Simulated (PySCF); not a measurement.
Geometry (Å), X unknown:
```
atom      x      y      z
  N1  -2.26  -0.60  -0.13
  C2  -0.94  -0.21  -0.06
  C3  -0.56   1.11  -0.35
  C4   0.78   1.48  -0.32
  C5   1.78   0.56  -0.01
  C6   1.39  -0.75   0.26
  X7   2.87  -2.18   0.73
  C8   0.06  -1.15   0.25
  H9  -2.96   0.14  -0.06
 H10  -2.52  -1.45   0.34
 H11  -1.32   1.85  -0.59
 H12   1.06   2.51  -0.54
 H13   2.83   0.85   0.01
 H14  -0.21  -2.18   0.47
```

Total charge 0, multiplicity 1, PBE0-D3(BJ)/def2-SVP geometry.

GIAO shieldings of the other atoms, PBE, dyall-v2z on X and pcJ-1 elsewhere, two-component X2C with screened spin–orbit coupling, gas phase (PySCF).

```csv
atoms,spin-free (ppm),with spin–orbit (ppm)
N1,181.1,183.7
C2,28.7,29.9
C3,65.4,66.6
C4,45.5,46.3
C5,50.4,49.3
C6,39.1,78.6
C8,55.9,54.6
H9/H10,28.29,28.33
H11,25.09,25.02
H12,24.40,24.61
H13,24.58,24.28
H14,24.66,24.36
```

The difference holds spin–orbit coupling.

**Question.** What is X, and roughly what is its own shielding with spin–orbit coupling?

**Answer.** X is iodine (I); σ = 4534 ppm at X7. The compound is `Nc1cccc(I)c1`, C6H6IN.

Timing: of two timed runs behind this (PBE/pcJ-1 I:dyall-v2z NMR shielding; inputs of 14 atoms), the shorter needed 1.9 min of wall time and the longer 2.2 min, on one thread of AMD EPYC 9R14 or Intel Xeon Platinum 8488C. The hosts were shared with other jobs.
